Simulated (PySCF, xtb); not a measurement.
Al2(mu-H)2(H)4 (Al2H6), SMILES [AlH3].[AlH3] (of the two monomers; the molecule is their bridged dimer), neutral, multiplicity 1.

GFN2-xTB (xtb 6.7.1) at its own geometry gives an orbital gap of 4.72 eV and a dipole moment of 0.32 D.

The structure is a stationary point at PBE0-D3(BJ)/def2-TZVP. The isomer is the one that the SMILES or the coordinates give; other isomers of the formula were not compared.

Q: What does r2SCAN/def2-TZVPD in PySCF give? (Estimate from the structure and the level; the computed values follow.)

A: gap 6.13 eV (levels -7.67 and -1.54 eV), dipole 0.00 D.
